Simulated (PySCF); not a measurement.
Isomers of C2H12SSi3.

All values: PBE0/pcSseg-1 (PySCF) at GFN2-xTB geometries, gas phase, one conformer each.

(1) Rank by HOMO–LUMO gap, lowest first.
A. `[SiH3:1][CH2:2][CH2:3][SiH2:4][S:5][SiH3:6]` with Si1–C2–C3–Si4 175°, C2–C3–Si4–S5 -54°, C3–Si4–S5–Si6 -55°
B. `[CH3:1][CH2:2][S:3][SiH:4]([SiH3:5])[SiH3:6]` with C1–C2–S3–Si4 -81°, C2–S3–Si4–Si5 -108°
C. `[SiH3:1][S:2][CH2:3][CH:4]([SiH3:5])[SiH3:6]` with Si1–S2–C3–C4 65°, S2–C3–C4–Si5 180°

(2) Rank by the highest Hirshfeld charge on any atom, lowest value first.
A. `[CH3:1][CH2:2][S:3][SiH:4]([SiH3:5])[SiH3:6]` with C1–C2–S3–Si4 -81°, C2–S3–Si4–Si5 -108°
B. `[SiH3:1][S:2][CH2:3][CH:4]([SiH3:5])[SiH3:6]` with Si1–S2–C3–C4 65°, S2–C3–C4–Si5 180°
C. `[CH3:1][SiH2:2][CH2:3][SiH2:4][S:5][SiH3:6]` with C1–Si2–C3–Si4 -55°, Si2–C3–Si4–S5 -53°, C3–Si4–S5–Si6 -55°
D. `[SiH3:1][CH2:2][CH2:3][SiH2:4][S:5][SiH3:6]` with Si1–C2–C3–Si4 175°, C2–C3–Si4–S5 -54°, C3–Si4–S5–Si6 -55°

(3) Rank by the lowest IAO charge on any atom, lowest value first.
A. `[SiH3:1][S:2][CH2:3][CH:4]([SiH3:5])[SiH3:6]` with Si1–S2–C3–C4 65°, S2–C3–C4–Si5 180°
B. `[CH3:1][SiH2:2][CH2:3][SiH2:4][S:5][SiH3:6]` with C1–Si2–C3–Si4 -55°, Si2–C3–Si4–S5 -53°, C3–Si4–S5–Si6 -55°
C. `[SiH3:1][CH2:2][CH2:3][SiH2:4][S:5][SiH3:6]` with Si1–C2–C3–Si4 175°, C2–C3–Si4–S5 -54°, C3–Si4–S5–Si6 -55°
D. `[CH3:1][CH2:2][S:3][SiH:4]([SiH3:5])[SiH3:6]` with C1–C2–S3–Si4 -81°, C2–S3–Si4–Si5 -108°

## Answers

(1) B (5.87 eV), C (6.96 eV), A (7.22 eV).

(2) A (+0.214 e), B (+0.311 e), D (+0.324 e), C (+0.341 e).

(3) B (-0.835 e), A (-0.639 e), C (-0.533 e), D (-0.416 e).

All values together:

```
                 SMILES  μ (D)  HOMO (eV)  LUMO (eV)  lowest IAO charge (e)  highest IAO charge (e)  lowest Hirshfeld charge (e)  highest Hirshfeld charge (e)
[SiH3]SCC([SiH3])[SiH3]   1.54      -6.96      -0.01             -0.639 (C)             +0.594 (Si)                   -0.195 (C)                   +0.311 (Si)
  [SiH3]CC[SiH2]S[SiH3]   1.61      -7.28      -0.06             -0.533 (C)             +0.692 (Si)                   -0.180 (S)                   +0.324 (Si)
 CCS[SiH]([SiH3])[SiH3]   1.62      -6.59      -0.72             -0.416 (C)             +0.310 (Si)                   -0.123 (C)                   +0.214 (Si)
  C[SiH2]C[SiH2]S[SiH3]   1.88      -7.23      -0.03             -0.835 (C)             +0.773 (Si)                   -0.249 (C)                   +0.341 (Si)
```

Conformers: `[SiH3:1][S:2][CH2:3][CH:4]([SiH3:5])[SiH3:6]` with Si1–S2–C3–C4 65°, S2–C3–C4–Si5 180°; `[SiH3:1][CH2:2][CH2:3][SiH2:4][S:5][SiH3:6]` with Si1–C2–C3–Si4 175°, C2–C3–Si4–S5 -54°, C3–Si4–S5–Si6 -55°; `[CH3:1][CH2:2][S:3][SiH:4]([SiH3:5])[SiH3:6]` with C1–C2–S3–Si4 -81°, C2–S3–Si4–Si5 -108°; `[CH3:1][SiH2:2][CH2:3][SiH2:4][S:5][SiH3:6]` with C1–Si2–C3–Si4 -55°, Si2–C3–Si4–S5 -53°, C3–Si4–S5–Si6 -55°.

Run times: 4 timed runs behind this (PBE0/pcSseg-1 NMR shielding; inputs of 18 atoms) took 24 to 56 s of wall time each, on one thread of various Arm Neoverse and Intel Xeon processors. The hosts were shared with other jobs.
